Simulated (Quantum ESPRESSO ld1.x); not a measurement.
Results of a calculation; reference values are marked as such.
Task: Species: Lr3+. Configuration: [Rn] 5f13 7s1 (not the ground configuration). Level of theory: Dirac Kohn-Sham, LDA (Slater exchange, VWN5 correlation), spin-unpolarised, spherical densities, point nucleus; open shells fill j = l - 1/2 first (ld1.x of Quantum ESPRESSO 7.5).

Spin-orbit splittings of the eigenvalues, e(l+1/2) - e(l-1/2), with zeta = 2 splitting/(2l+1) and mean radii in bohr:

| shell | occ. | splitting (eV) | zeta (eV) | <r> j=l-1/2 | <r> j=l+1/2 |
|---|---|---|---|---|---|
| 2p | 6 | 6839 | 4559 | 0.03732 | 0.04919 |
| 3p | 6 | 1622 | 1081 | 0.1149 | 0.1361 |
| 3d | 10 | 303.3 | 121.3 | 0.1165 | 0.1226 |
| 4p | 6 | 446.4 | 297.6 | 0.2620 | 0.3021 |
| 4d | 10 | 77.56 | 31.02 | 0.2948 | 0.3061 |
| 4f | 14 | 21.93 | 6.265 | 0.2874 | 0.2927 |
| 5p | 6 | 119.5 | 79.67 | 0.5491 | 0.6324 |
| 5d | 10 | 17.48 | 6.991 | 0.6853 | 0.7131 |
| 5f | 13 | 2.791 | 0.7975 | 0.9450 | 0.9729 |
| 6p | 6 | ? | ? | 1.274 | 1.524 |

Estimate the 6p splitting.

Result: 19.91 eV (zeta = 13.28 eV).

The calculation behind this needed 1 s on one thread (processor not recorded).
